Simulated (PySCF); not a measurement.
The same groups moved round the core (propene cyano+silyl). Isolated molecules, 0 K electronic values unless said otherwise. One relaxed conformer stands for each flexible species; it need not be the lowest. Strings in code marks are SMILES.

The S1–T1 gap (TDA) from two functionals at the same geometries (B3LYP-D3(BJ)/def2-TZVP), both in PySCF: PBE-D3(BJ)/def2-TZVP and M06-2X/def2-TZVP. Excitations are Tamm–Dancoff values on a coarser integration grid. The basis has no diffuse functions, so Rydberg states are missing or too high.

```json
[
 {"species": "`N#CC(=C)C[SiH3]`", "PBE-D3(BJ)/def2-TZVP (eV)": "2.24", "M06-2X/def2-TZVP (eV)": "2.41"},
 {"species": "`C=C([SiH3])CC#N`", "PBE-D3(BJ)/def2-TZVP (eV)": "1.78", "M06-2X/def2-TZVP (eV)": "2.02"},
 {"species": "`C=C[C@@H]([SiH3])C#N`", "PBE-D3(BJ)/def2-TZVP (eV)": "1.65", "M06-2X/def2-TZVP (eV)": "2.16"},
 {"species": "`C(=C(\\C)C#N)/[SiH3]`", "PBE-D3(BJ)/def2-TZVP (eV)": "1.98", "M06-2X/def2-TZVP (eV)": "2.21"},
 {"species": "`C/C(C#N)=C\\[SiH3]`", "PBE-D3(BJ)/def2-TZVP (eV)": "2.03", "M06-2X/def2-TZVP (eV)": "2.24"},
 {"species": "`C/C([SiH3])=C/C#N`", "PBE-D3(BJ)/def2-TZVP (eV)": "1.89", "M06-2X/def2-TZVP (eV)": "2.07"},
 {"species": "`C/C(=C\\C#N)[SiH3]`", "PBE-D3(BJ)/def2-TZVP (eV)": "2.08", "M06-2X/def2-TZVP (eV)": "2.27"},
 {"species": "`N#C/C=C/C[SiH3]`", "PBE-D3(BJ)/def2-TZVP (eV)": "2.20", "M06-2X/def2-TZVP (eV)": "2.32"},
 {"species": "`N#C/C=C\\C[SiH3]`", "PBE-D3(BJ)/def2-TZVP (eV)": "2.15", "M06-2X/def2-TZVP (eV)": "2.26"},
 {"species": "`N#CC/C=C/[SiH3]`", "PBE-D3(BJ)/def2-TZVP (eV)": "1.83", "M06-2X/def2-TZVP (eV)": "2.11"}
]
```

Over these rows, drawn at random from the members with no instability flagged (it was tested for open shells, ions and some series alone), PBE minus M06-2X: mean -0.22 eV, from -0.51 eV to -0.11 eV.
